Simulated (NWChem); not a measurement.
System: AlH2OClF2; SMILES of its parts O.[F][Al]([F])[Cl]

The following NWChem deck was run.

```
start job
memory heap 200 mb stack 900 mb global 1100 mb
geometry units angstroms noautoz
  Al     0.083247    -0.187095     0.163663
  F      1.648720    -0.775550    -0.046694
  F     -0.972882    -1.152382     1.054818
  Cl    -0.203647     1.896079     0.195209
  O     -0.543664    -0.902265    -1.573630
  H     -1.208934    -1.587469    -1.347015
  H      0.226559    -1.380916    -1.949248
end
basis spherical
  * library 6-31g*
end
dft
  xc m06-l
  iterations 150
  mulliken
end
task dft energy
```

The geometry was optimised at PBE-D3(BJ)/def2-SVP.

### Question
Give the results of this calculation. (M06-L/6-31G* (spherical d).) Quantities: energy (Ha); highest occupied level (eV); orbital gap (eV); dipole (D).

### Answer
energy (Ha): -978.91
highest occupied level (eV): -7.81
orbital gap (eV): 7.16
dipole (D): 5.11
